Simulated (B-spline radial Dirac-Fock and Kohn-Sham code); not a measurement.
**Binding energies of No²⁹⁺**

System: nobelium as No²⁹⁺, configuration [Xe] 4f14 5d5; nuclear rms radius 5.8989 fm (A = 259).

Level of theory: ΔSCF Dirac-Fock with Breit, self-energy and vacuum polarisation, finite nucleus, configuration average; a radial B-spline solver. Correlation energy is missing from these numbers. Energies are counted from the vacuum level.

All terms are in eV, carry their sign (relaxation lowers the binding energy) and add up to the binding energy; ⟨r⟩ is the mean radius of the orbital in the initial state.

```
subshell  −ε (Koopmans)  relaxation    Breit      QED  binding energy  ⟨r⟩ (bohr)
      1s       151223.5     -101.12  -693.95  -372.10        150056.3       0.012
      2s        30300.3      -54.66   -91.62   -66.11         30087.9       0.048
   2p1/2        29335.3      -61.39  -151.80    -8.98         29113.1       0.038
   2p3/2        22843.3      -52.83   -73.65    -9.43         22707.4       0.050
      3s         8594.8      -26.19   -19.27   -15.45          8533.9       0.125
   3p1/2         8151.9      -28.04   -32.02    -2.58          8089.2       0.117
   3p3/2         6600.5      -23.59   -14.67    -2.67          6559.6       0.138
   3d3/2         5920.6      -27.55   -13.72     0.97          5880.3       0.118
   3d5/2         5629.3      -26.15    -9.23     0.28          5594.2       0.124
      4s         2945.7       -8.01    -5.03    -4.30          2928.3       0.269
   4p1/2         2737.7       -8.30    -8.31    -0.62          2720.5       0.265
   4p3/2         2303.4       -6.38    -3.40    -0.68          2293.0       0.303
   4d3/2         1977.8       -6.93    -2.83     0.29          1968.4       0.296
   4d5/2         1900.7       -6.39    -1.68     0.12          1892.8       0.306
   4f5/2         1474.4       -7.49    -0.63     0.30          1466.6       0.287
   4f7/2         1452.8       -7.20    -0.09     0.23          1445.7       0.292
      5s         1263.7       -1.25    -1.55    -1.30          1259.7       0.527
   5p1/2         1168.5       -1.26    -2.42    -0.17          1164.7       0.536
   5p3/2         1038.2       -0.91    -0.98    -0.20          1036.1       0.596
      5d          885.7       -0.79    -0.55     0.06           884.5       0.637
```

For the deepest level, K (1s), the Breit terms make up -0.462 % of the binding energy, QED -0.248 % and orbital relaxation -0.067 %.

Going to the tabulated ground configuration of the next ion removes an electron from O4,5 (5d), computed at 884.5 eV. NIST lists 875 ± 4 eV as the ionisation energy of this species (theoretical), -9.46 eV from the computed value. Where a p, d or f shell is open in either ion the computed value averages over both j values and all terms, while the table refers to the lowest levels; that difference holds spin-orbit splitting (largest in heavy or highly charged ions), term energies where several electrons share open shells, and correlation, and it can reach 10 % or more.
